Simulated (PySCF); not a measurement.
Isomers of C3H10OSSi2, mass 149.999 u with the commonest isotopes. The calculation used CAM-B3LYP/def2-SVPD in PySCF (dipole) on a GFN2-xTB geometry, gas phase. One conformer each, none proved a minimum here; rigid rotors.

**Question.** Order these by out-of-plane moment Σ m c² = (Ia + Ib − Ic)/2, largest first.
A. `[CH3:1][O:2][CH2:3][Si@H:4]1[CH2:5][S:6][SiH2:7]1` with C1–O2–C3–Si4 -178°, O2–C3–Si4–C5 -175°, C3–Si4–C5–S6 127°, Si4–C5–S6–Si7 -7°, C5–S6–Si7–Si4 6°, C3–Si4–Si7–S6 -119°
B. `[O:1]=[SH:2]/[CH:3]=[CH:4]\[CH:5]([SiH3:6])[SiH3:7]` with O1–S2–C3–C4 171°, C3–C4–C5–Si6 111°
C. `[CH3:1]/[CH:2]=[CH:3]\[S:4][SiH2:5][O:6][SiH3:7]` with C2–C3–S4–Si5 -179°, C3–S4–Si5–O6 180°, S4–Si5–O6–Si7 -4°
D. `[SiH3:1][S:2][SiH2:3][C@@H:4]1[CH2:5][CH2:6][O:7]1` with Si1–S2–Si3–C4 -41°, S2–Si3–C4–C5 145°
E. `[SiH3:1][CH2:2][Si@H:3]1[CH2:4][O:5][CH2:6][S:7]1` with Si1–C2–Si3–C4 -51°, C2–Si3–C4–O5 141°, Si3–C4–O5–C6 -50°, C4–O5–C6–S7 56°, O5–C6–S7–Si3 -31°
F. `[O:1]=[SH:2]/[CH:3]=[CH:4]/[CH:5]([SiH3:6])[SiH3:7]` with O1–S2–C3–C4 -6°, C3–C4–C5–Si6 94°
G. `[CH3:1][Si@@H:2]1[CH2:3][SiH2:4][O:5][CH2:6][S:7]1` with C1–Si2–C3–Si4 -167°, Si2–C3–Si4–O5 40°, C3–Si4–O5–C6 -52°, Si4–O5–C6–S7 69°
H. `[CH2:1]=[CH:2][O:3][SiH2:4][S:5][CH2:6][SiH3:7]` with C1–C2–O3–Si4 0°, C2–O3–Si4–S5 60°, O3–Si4–S5–C6 171°, Si4–S5–C6–Si7 90°

**Answer.** E (104.24 u·Å²), H (66.59 u·Å²), B (52.07 u·Å²), F (38.88 u·Å²), A (29.79 u·Å²), D (23.81 u·Å²), G (22.72 u·Å²), C (7.61 u·Å²).

**Question.** Order these by dipole moment, smallest first.
A. `[CH3:1]/[CH:2]=[CH:3]\[S:4][SiH2:5][O:6][SiH3:7]` with C2–C3–S4–Si5 -179°, C3–S4–Si5–O6 180°, S4–Si5–O6–Si7 -4°
B. `[CH2:1]=[CH:2][O:3][SiH2:4][S:5][CH2:6][SiH3:7]` with C1–C2–O3–Si4 0°, C2–O3–Si4–S5 60°, O3–Si4–S5–C6 171°, Si4–S5–C6–Si7 90°
C. `[O:1]=[SH:2]/[CH:3]=[CH:4]\[CH:5]([SiH3:6])[SiH3:7]` with O1–S2–C3–C4 171°, C3–C4–C5–Si6 111°
D. `[SiH3:1][S:2][SiH2:3][C@@H:4]1[CH2:5][CH2:6][O:7]1` with Si1–S2–Si3–C4 -41°, S2–Si3–C4–C5 145°
E. `[CH3:1][Si@@H:2]1[CH2:3][SiH2:4][O:5][CH2:6][S:7]1` with C1–Si2–C3–Si4 -167°, Si2–C3–Si4–O5 40°, C3–Si4–O5–C6 -52°, Si4–O5–C6–S7 69°
F. `[CH3:1][O:2][CH2:3][Si@H:4]1[CH2:5][S:6][SiH2:7]1` with C1–O2–C3–Si4 -178°, O2–C3–Si4–C5 -175°, C3–Si4–C5–S6 127°, Si4–C5–S6–Si7 -7°, C5–S6–Si7–Si4 6°, C3–Si4–Si7–S6 -119°

**Answer.** A (0.49 D), B (1.15 D), E (2.11 D), F (3.22 D), D (3.67 D), C (4.37 D).

**Question.** Order these by radius of gyration √(Σ m r²/M), smallest first.
A. `[CH2:1]=[CH:2][O:3][CH2:4][SiH2:5][S:6][SiH3:7]` with C1–C2–O3–C4 0°, C2–O3–C4–Si5 179°, O3–C4–Si5–S6 59°, C4–Si5–S6–Si7 -41°
B. `[SiH3:1][CH2:2][Si@H:3]1[CH2:4][O:5][CH2:6][S:7]1` with Si1–C2–Si3–C4 -51°, C2–Si3–C4–O5 141°, Si3–C4–O5–C6 -50°, C4–O5–C6–S7 56°, O5–C6–S7–Si3 -31°
C. `[O:1]=[SH:2]/[CH:3]=[CH:4]\[CH:5]([SiH3:6])[SiH3:7]` with O1–S2–C3–C4 171°, C3–C4–C5–Si6 111°
D. `[CH3:1]/[CH:2]=[CH:3]\[S:4][SiH2:5][O:6][SiH3:7]` with C2–C3–S4–Si5 -179°, C3–S4–Si5–O6 180°, S4–Si5–O6–Si7 -4°
E. `[O:1]=[SH:2]/[CH:3]=[CH:4]/[CH:5]([SiH3:6])[SiH3:7]` with O1–S2–C3–C4 -6°, C3–C4–C5–Si6 94°
F. `[CH3:1][Si@@H:2]1[CH2:3][SiH2:4][O:5][CH2:6][S:7]1` with C1–Si2–C3–Si4 -167°, Si2–C3–Si4–O5 40°, C3–Si4–O5–C6 -52°, Si4–O5–C6–S7 69°
G. `[CH3:1][O:2][CH2:3][Si@H:4]1[CH2:5][S:6][SiH2:7]1` with C1–O2–C3–Si4 -178°, O2–C3–Si4–C5 -175°, C3–Si4–C5–S6 127°, Si4–C5–S6–Si7 -7°, C5–S6–Si7–Si4 6°, C3–Si4–Si7–S6 -119°
H. `[SiH3:1][S:2][SiH2:3][C@@H:4]1[CH2:5][CH2:6][O:7]1` with Si1–S2–Si3–C4 -41°, S2–Si3–C4–C5 145°

**Answer.** F (2.015 Å), H (2.061 Å), B (2.086 Å), A (2.216 Å), G (2.371 Å), C (2.414 Å), E (2.464 Å), D (2.603 Å).

| SMILES | point group | Ia (u·Å²) | Ib (u·Å²) | Ic (u·Å²) | κ | μa (D) | μb (D) | μc (D) |
| --- | --- | --- | --- | --- | --- | --- | --- | --- |
| [SiH3]S[SiH2][C@@H]1CCO1 | C1 | 225.90 | 434.89 | 613.17 | -0.52 | 3.64 | 0.17 | 0.40 |
| O=[SH]/C=C\C([SiH3])[SiH3] | C1 | 223.30 | 703.00 | 822.16 | -0.87 | 4.28 | 0.89 | 0.20 |
| C[Si@@H]1C[SiH2]OCS1 | C1 | 233.87 | 397.85 | 586.27 | -0.37 | 0.63 | 1.89 | 0.72 |
| COC[Si@H]1CS[SiH2]1 | C1 | 147.13 | 726.11 | 813.67 | -0.95 | 3.04 | 0.89 | 0.53 |
| C=COC[SiH2]S[SiH3] | C1 | 240.76 | 518.14 | 713.63 | -0.62 | 2.15 | 0.52 | 0.05 |
| [SiH3]C[Si@H]1COCS1 | C1 | 229.37 | 527.76 | 548.64 | -0.94 | 1.79 | 1.22 | 0.18 |
| C=CO[SiH2]SC[SiH3] | C1 | 167.11 | 761.90 | 795.83 | -0.98 | 0.88 | 0.25 | 0.70 |
| O=[SH]/C=C/C([SiH3])[SiH3] | C1 | 219.81 | 729.83 | 871.89 | -0.87 | 2.36 | 1.79 | 1.20 |
| C/C=C\S[SiH2]O[SiH3] | – | 116.74 | 907.29 | 1008.82 | -0.97 | 0.22 | 0.44 | 0.04 |

Cost: 9 timed runs behind this (TDDFT CAM-B3LYP/def2-SVPD; inputs of 17 atoms) took 28 s to 2.5 min of wall time each (median 2 min), on one thread of various AMD EPYC, Arm Neoverse and Intel Xeon processors. The hosts were shared with other jobs, which can slow a run.
